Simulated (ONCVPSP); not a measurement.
LDA (Perdew-Zunger) ONCV dataset for Te, scalar-relativistic all-electron reference.

Te (Z = 52), optimised norm-conserving Vanderbilt (ONCV), made with ONCVPSP 4.0.1 (LDA (Perdew-Zunger), scalar-relativistic). Core [Kr], reference 4d10 5s2 5p4. Waves: 5s: rc 1.95 bohr, ncon 4, nbas 8, qcut 4.2 1/bohr, 1 projector; 5p: rc 1.85 bohr, ncon 4, nbas 8, qcut 4.3 1/bohr, 2 projectors, debl 1.8 Ha; 4d: rc 0.90 bohr, ncon 4, nbas 8, qcut 12.2 1/bohr, 2 projectors, debl 3.6 Ha. Local part: polynomial inside 0.60 bohr (lpopt 5, dvloc0 1 Ha). Core correction: Teter function, fcfact 1.75, rcfact 1.5.

All-electron outer shells of the reference configuration (LDA (Perdew-Zunger), scalar-relativistic, ld1.x):

```json
{"shell": "4s", "level (eV)": "-163.99", "outermost node (bohr)": "0.38", "outermost maximum (bohr)": "0.70"}
{"shell": "4p", "level (eV)": "-114.19", "outermost node (bohr)": "0.38", "outermost maximum (bohr)": "0.74"}
{"shell": "4d", "level (eV)": "-41.70", "outermost node (bohr)": "0.36", "outermost maximum (bohr)": "0.81"}
{"shell": "5s", "level (eV)": "-15.36", "outermost node (bohr)": "0.91", "outermost maximum (bohr)": "1.77"}
{"shell": "5p", "level (eV)": "-6.12", "outermost node (bohr)": "1.00", "outermost maximum (bohr)": "2.17"}
```

(1) Does the generator finish with these settings?

Results:

(1) No. ONCVPSP 4.0.1 stopped with "ERROR pspot: first pseudo wave function has node, program will stop": the optimised pseudo-wave of the first projector has a node, so the radial equation cannot be inverted for a potential. It happened in the s channel.

The ONCVPSP run behind this lasted 0.23 s of wall time on one thread (processor not recorded).
